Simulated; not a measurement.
Program: an electronic-structure code. Geometries: PBE0-D4/def2-TZVP. ΔE: electronic, gas phase. CCSD(T)/CBS adds triple-zeta CCSD(T) − MP2 to the extrapolated MP2 energy (def2 sets, frozen cores). For Ge outer-core shells are correlated without core-valence functions, which leaves a few kJ/mol of doubt a bond. Scalar relativity is left out up to krypton. Each species was taken in one conformer, which may not be the lowest.

Consider the redistribution: `[NH2][Zn][CH2]C=O` + `[F][GeH2][SiH2]Cl` → `O=C[CH2][ZnH]` + `N[SiH](Cl)[GeH2][F]`.

```csv
species,CCSD(T)/CBS(def2) energy (Eh)
`[NH2][Zn][CH2]C=O`,-1987.36755
`[F][GeH2][SiH2]Cl`,-2927.24228
`O=C[CH2][ZnH]`,-1932.03338
`N[SiH](Cl)[GeH2][F]`,-2982.59271
```

(1) Work out ΔE.

Largest T1 diagnostic among the species: 0.016.

## Answers

(1) ΔE = (-1932.03338) + (-2982.59271) − (-1987.36755) − (-2927.24228) = -0.01626 Eh = -42.7 kJ/mol.

In def2-TZVPP, CCSD(T) changes the Hartree–Fock value by +9.9 kJ/mol (the triples alone add +0.9 kJ/mol) and MP2 by +11.7 kJ/mol. The D4 term adds −5.8 kJ/mol with B3LYP and −3.1 kJ/mol with PBE0; it sums over pairs of atoms, weighted by their polarisabilities, and B3LYP, whose exchange is more repulsive, gets the larger term. From PBE to PBE0 (25 % exact exchange), in def2-TZVPP and without D4, ΔE moves by −4.0 kJ/mol.

B3LYP here is the variant with VWN-RPA as its local correlation; programs differ in this.

Wall-clock times of runs on species here (8 to 10 atoms): PBE0-D4/def2-TZVPP single point (4 runs), 1.2 to 3.1 s each; PBE0-D4/def2-TZVP relaxation (4 runs), 11 to 46 s each; PBE0-D4/def2-TZVP vibrational analysis, 72 s; CCSD(T)/def2-TZVPP single point (2 runs), 90 s to 2.4 min each. They ran on 4 threads of various AMD EPYC, Arm Neoverse and Intel Xeon processors (where recorded). Some hosts were shared with other jobs. The program was a development build.
